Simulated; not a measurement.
C3H7BeI, SMILES [Be]([CH](C)C)[I].

Geometry optimised at B3LYP-D3(BJ)/def2-SVP. The structure was generated by enumeration; whether it is a known compound was not checked. The def2 effective core potentials stand for the cores of I; spin–orbit coupling is left out. The values are those of a single conformer.

Two levels are set side by side: PBE/def2-SVPD and PBE0/def2-SVPD. Energy differences of separate SCF runs at the same geometry; the states with an electron removed or added have multiplicity 2 and 2. Differences are taken from unrounded values.

```json
[
 {"quantity": "vertical ionisation energy (eV)", "PBE0": "9.60"},
 {"quantity": "vertical singlet–triplet gap (eV)", "PBE0": "5.36"}
]
```

Task: What does PBE give, and how far is it from PBE0? (The exact figures need the calculation; the answer reports its results.)

Result: 
```csv
quantity,PBE,PBE minus PBE0
vertical ionisation energy (eV),9.18,-0.42
vertical singlet–triplet gap (eV),4.92,-0.44
```
